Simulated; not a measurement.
An input meant for Rb₂Cl₂ (charge 0, singlet).

```yaml
crystal:
  periodic: [false, false, false]
  atoms:
    - {symbol: Rb, position_ang: [-1.243100, 1.314726, -1.165618]}
    - {symbol: Rb, position_ang: [1.242762, -1.315559, 1.164917]}
    - {symbol: Cl, position_ang: [1.703261, 0.477415, -1.277046]}
    - {symbol: Cl, position_ang: [-1.193100, 1.364726, -1.165618]}
basis:
  gaussian: {orbitals: def2-TZVPD, final_grid: {core_spheres: 8, valence_spheres: 7, degree: 23}}
hamiltonian: {xc: {name: r2SCAN}}
```

```sh
$ dft run in.yaml --threads 4 --pin off --events-out ev --progress --plain --max-ram 3916MiB
```

It prints (some lines left out):

```
Functional definition: r2SCAN
  name "r2SCAN"
  cite "Furness, Kaplan, Ning, Perdew & Sun, J. Phys. Chem. Lett. 11, 8208 (2020) doi:10.1021/acs.jpclett.0c02405"
  cite "Furness, Kaplan, Ning, Perdew & Sun, J. Phys. Chem. Lett. 11, 9248 (2020) doi:10.1021/acs.jpclett.0c03077"
  parent r2scan
  parameter k0 = 0.174
  parameter k1 = 0.065
  parameter a1 = 4.9479
  exchange = r2scan_x(k0 = k0, k1 = k1, a1 = a1)
  correlation = r2scan_c
1199 factors; their error is unknown
mean field evaluation 1: about 3165.0440 eV, gradient 5.0e2 eV
mean field evaluation 2: about 3522.6255 eV, gradient 7.2e2 eV
mean field evaluation 4: about 4339.3729 eV, gradient 6.5e2 eV
mean field evaluation 8: about 3037.6980 eV, gradient 3.7e-1 eV
mean field evaluation 16: about 3040.0289 eV, gradient 1.6e1 eV
mean field evaluation 32: about 3037.6009 eV, gradient 7.2e-1 eV
a density is far from that of the atoms, so the factors are made again for it
1300 factors; integrals over basis functions are off by at most 3.8e-4 eV
mean field 3037.35115758 eV, 111.6205962506 hartree, gradient 5.4e-5 eV, S^2 0.000000; 0 other end points of the search recorded, 0 dependent functions left out
reference 3037.35111994 eV, 111.6205948673 hartree; 26, 26 occupied and 132, 132 virtual orbitals, 1300 factors
Total energy: 3037.35111994 eV, 111.6205948673 hartree
```

In this input one atom was put on top of another. Self-consistency was reached. The result belongs to that input, not to the species as meant.

In the def2 sets Rb takes a core potential; there is no spin–orbit coupling.

The run behind this (4 atoms in its input) took 14 s of wall time on 4 threads of Arm Neoverse V1. The host was shared, so the time is rough. The program was a development build.
